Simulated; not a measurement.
Harmonic frequencies (cm⁻¹) at PBE0-D4/def2-TZVP from the program: 151, 280, 458, 563, 839, 878, 910, 1005, 1054, 1206, 1354, 1724, 2618, 2715, 3525.

Each molecule was computed in one conformer, which needn't be the lowest.

(1) Which molecule is it?
A. `N=CC=O`
B. `BC(=N)F`
C. `FB1CN1`
D. `[I][Al]1[CH2][AlH]1`

Results:

(1) B.

Wall times of runs on species here: PBE0-D4/def2-TZVP vibrational analysis (4 runs), 49 s to 2.8 min each. They ran on 2 threads of Arm Neoverse V1 or Arm Neoverse V2. Shared hosts; development build.
